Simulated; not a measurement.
Coulomb parameter of the 5f shell of the plutonium ion Pu+ in the model configuration [Rn] 5f5 6d1 7s1, as a second difference U = [E(n + 0.25) + E(n - 0.25) - 2 E(n)] / (0.25)^2 with all orbitals relaxed. "Bare": the charge of the atom changes with n. "Screened": the 6d shell takes up the change at fixed total charge, which measures U(5f,5f) + U(6d,6d) - 2 U(5f,6d). All-electron calculation, scalar-relativistic Kohn-Sham, LDA (Slater exchange, Perdew-Wang correlation), spin-unpolarised, spherical densities, finite nucleus; Fermi nuclear charge, rms radius 5.8948 fm. Program: a radial shooting solver on a logarithmic mesh with Libxc functionals. Estimate both.

Answer. U(bare) = 11.536 eV, U(screened by 6d) = 2.383 eV, against the Slater integral F0(5f,5f) = 18.762 eV with frozen orbitals.

Timing: 5 timed runs behind this took 0.18 s of wall time each, on one thread (processor not recorded).
